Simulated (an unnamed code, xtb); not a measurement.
# C2H3BrFSi: 10 structures ranked

10 gas-phase structures of C2H3BrFSi, found in a search over its isomers (lower ones may exist). Each was relaxed with GFN2-xTB; where two conformers were screened, the lower at r2SCAN-D4/def2-SVP is listed:

A. `C/[C]=[Si](/F)Br`, a doublet
B. `C=C(Br)[SiH]F`, a doublet
C. `F/C=C/[SiH]Br`, a doublet
D. `C=[C][Si@H](F)Br`, a doublet
E. `[H]/[C]=C\[Si@H](F)Br`, a doublet
F. `C=C[Si](F)Br`, a doublet
G. `F[SiH2][C]=CBr`, a doublet
H. `F[SiH]/C=C\Br`, a doublet
I. `F[SiH]/C=C/Br`, a doublet
J. `F/C=C\[SiH]Br`, a doublet

Q: Estimate their order in r2SCAN-D4/def2-SVP energy at these geometries, lowest first.

A: Calculated order at r2SCAN-D4/def2-SVP: F (0.0), D (56.6), E (82.4), I (151.1), B (151.9), C (160.1), H (160.1), J (160.8), G (212.4), A (223.9) kJ/mol. Less than 1 kcal/mol parts I and B; C and H; H and J, so the order within those pairs means little.

Energies above the lowest of each column, in kJ/mol; the last columns are at PBE0-D3(BJ)/def2-SVP geometries and were run for some of them only (a dash: not run or not comparable):

```
structure  GFN2-xTB  HF/STO-3G  r2SCAN-D4/def2-SVP  PBE0-D3(BJ)/def2-SVP  CCSD(T)/def2-SVP
        F       0.0        0.0                 0.0                   0.0               0.0
        D      36.6       43.0                56.6                  63.4              56.2
        E      69.5       59.7                82.4                  85.0                 –
        I      86.8      147.5               151.1                     –                 –
        B      98.0      147.6               151.9                     –                 –
        C     121.3       58.3               160.1                     –                 –
        H      80.8      166.9               160.1                     –                 –
        J     119.3       59.8               160.8                     –                 –
        G     122.5      185.7               212.4                     –                 –
        A     112.5      226.4               223.9                     –                 –
```

Every level run on F puts it lowest or level with the lowest. Some further structures that were screened fall inside this span and aren't listed. Flexible structures stand in one conformer each, not always the lowest. Frequencies (PBE0-D3(BJ)/def2-SVP) were run for D, F alone. Open shells are spin-unrestricted, some with notable spin contamination.

Over these structures GFN2-xTB departs from r2SCAN-D4/def2-SVP by 28.6 kJ/mol on average once a common shift is removed. The r2SCAN-D4/def2-SVP energy: about 4.7 s on a shared host (unnamed code, xtb 6.7.1).
